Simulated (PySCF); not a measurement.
# Heavy-atom effects in SMILES [CH3][Pt-](<-[C-]#[O+])(<-[C-]#[O+])<-[C-]#[O+], [C₄H₃O₃Pt]-

Bonds: Pt1-C2 2.223 Å, Pt1-C6 1.925 Å, Pt1-C8 1.922 Å, Pt1-C10 1.923 Å, C6-O7 1.159 Å, C8-O9 1.159 Å, C10-O11 1.159 Å. C2 carries H3, H4, H5.

Total charge -1.

Level of theory for the GIAO shieldings: PBE0/pcSseg-1 (x2c-TZVPall-2c with s functions decontracted on Pt), gas phase, Gaussian nuclear model, structure from PBE0-D3(BJ)/def2-SVP (PySCF 2.14 with density-fitted X2C routines).

Equivalent atoms are averaged.

Isotropic shieldings, spin-free X2C:
```json
{"atoms": "Pt1", "σ (ppm)": "3725"}
{"atoms": "O7/O9/O11", "σ (ppm)": "-69.7"}
{"atoms": "C2", "σ (ppm)": "211.6"}
{"atoms": "C6/C8/C10", "σ (ppm)": "-37.3"}
{"atoms": "H3/H4/H5", "σ (ppm)": "31.83"}
```

Q: Give the shieldings of the two-component calculation and the changes.

A: 
```json
{"atoms": "Pt1", "place against the nearest atom past Zn": "itself", "spin change": "+4596", "σ, full (ppm)": "8321"}
{"atoms": "O7/O9/O11", "place against the nearest atom past Zn": "2 bonds away", "spin change": "+0.4", "σ, full (ppm)": "-69.3"}
{"atoms": "C2", "place against the nearest atom past Zn": "bonded", "spin change": "+35.7", "σ, full (ppm)": "247.3"}
{"atoms": "C6/C8/C10", "place against the nearest atom past Zn": "bonded", "spin change": "+25.1", "σ, full (ppm)": "-12.2"}
{"atoms": "H3/H4/H5", "place against the nearest atom past Zn": "2 bonds away", "spin change": "-0.61", "σ, full (ppm)": "31.22"}
```

Spin change: spin–orbit X2C less spin-free X2C; at a heavy nucleus it also holds the spin-dependent field terms, which shield all compounds of the element alike (a few ppm at F already). Among H and C the largest spin change is at C2 (bonded): shielded by 35.7 ppm, so its chemical shift falls against a spin-free estimate.

Q: How much does spin–orbit coupling lower the total energy, and what happens to the HOMO–LUMO gap?

A: With screened-nuclear spin–orbit coupling the energy falls by 468.3 eV, nearly all of it in the cores of the heavy atoms; the gap goes from 4.79 to 4.78 eV.

Timing: of two timed runs behind this (inputs of 11 atoms), the shorter took 2 min of wall time and the longer 7.5 min, on one thread of Intel Xeon Platinum 8488C. The hosts were shared with other jobs.
